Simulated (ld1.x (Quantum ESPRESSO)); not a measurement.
# Scattering properties, ultrasoft potential for Al (Z = 13)

Al, ultrasoft, made with ld1.x (Quantum ESPRESSO) 7.5 (PBE, non-relativistic). Core [He], reference 2s2 2p6 3s2 3p1. Waves: 2s (bound): rcut 0.90, rcutus 1.25 bohr; 3s (bound): rcut 0.90, rcutus 1.25 bohr; 2p (bound): rcut 1.05, rcutus 1.20 bohr; 3p (bound): rcut 1.05, rcutus 1.20 bohr. Local part: all-electron potential smoothed inside 0.95 bohr (lloc = -1). Core correction: a·sin(br)/r model core inside 1.00 bohr. Augmentation charge: PSQ, inside the norm-conserving radii.

The phase is arctan(r·u′/u) with u = r·R(r), unwrapped; energies in Ry, scanned from -10 to 5 Ry. A pole is an energy at which the radial function vanishes at the test radius. The pseudo phase is shifted by a multiple of π to meet the all-electron one at the reference energy, and phase errors are pseudo minus all-electron; the curves can meet again beyond the range given. Levels narrower than the energy grid can be missing from the lists of poles.

| channel | radius (bohr) | reference energy (Ry) | poles, all-electron | poles, pseudo | unbroken range about the reference energy with phases within 0.05 rad | phase error 1 Ry above the reference energy (rad) |
| --- | --- | --- | --- | --- | --- | --- |
| s | 1.35 | -0.57 | -7.45 | -9.03, -7.47 | -8.2 to 2.6 | -0.002 |
| p | 1.35 | -0.20 | -4.63 | -4.63 | below 4.0 | -0.000 |

The ghost test of this file was not conclusive. Its overlap operator is not positive definite in a basis up to 400 Ry (lowest eigenvalue s -0.54), so the file is unfit for use: the generalised eigenproblem breaks down once the basis is large enough, and its test numbers describe a broken file.

Phases in the p channel:

```tsv
E (Ry)	all-electron	pseudo
-10.00	1.301	1.300
-9.76	1.296	1.294
-9.52	1.290	1.289
-9.28	1.283	1.282
-9.04	1.276	1.275
-8.80	1.269	1.268
-8.56	1.260	1.259
-8.32	1.251	1.250
-8.08	1.240	1.239
-7.84	1.227	1.226
-7.60	1.213	1.211
-7.36	1.195	1.194
-7.12	1.173	1.171
-6.88	1.145	1.143
-6.64	1.107	1.105
-6.40	1.052	1.050
-6.16	0.966	0.964
-5.92	0.810	0.807
-5.68	0.462	0.460
-5.44	-0.332	-0.333
-5.20	-1.074	-1.074
-4.96	-1.389	-1.389
-4.72	-1.534	-1.535
-4.48	-1.617	-1.618
-4.24	-1.671	-1.672
-4.00	-1.711	-1.711
-3.76	-1.741	-1.742
-3.52	-1.766	-1.767
-3.28	-1.788	-1.788
-3.04	-1.807	-1.808
-2.80	-1.825	-1.826
-2.56	-1.842	-1.843
-2.32	-1.859	-1.859
-2.08	-1.875	-1.875
-1.84	-1.891	-1.891
-1.60	-1.908	-1.908
-1.36	-1.925	-1.925
-1.12	-1.943	-1.943
-0.88	-1.962	-1.962
-0.64	-1.982	-1.982
-0.40	-2.003	-2.003
-0.16	-2.027	-2.027
0.08	-2.052	-2.052
0.32	-2.081	-2.081
0.56	-2.112	-2.112
0.80	-2.147	-2.148
1.04	-2.187	-2.188
1.28	-2.232	-2.233
1.52	-2.283	-2.285
1.76	-2.343	-2.346
2.00	-2.411	-2.417
2.24	-2.492	-2.499
2.48	-2.585	-2.596
2.72	-2.693	-2.709
2.96	-2.817	-2.839
3.20	-2.956	-2.985
3.44	-3.108	-3.144
3.68	-3.265	-3.309
3.92	-3.422	-3.471
4.16	-3.571	-3.623
4.40	-3.707	-3.760
4.64	-3.827	-3.880
4.88	-3.932	-3.983
```

The run behind this needed 0.77 s on one thread (processor not recorded).
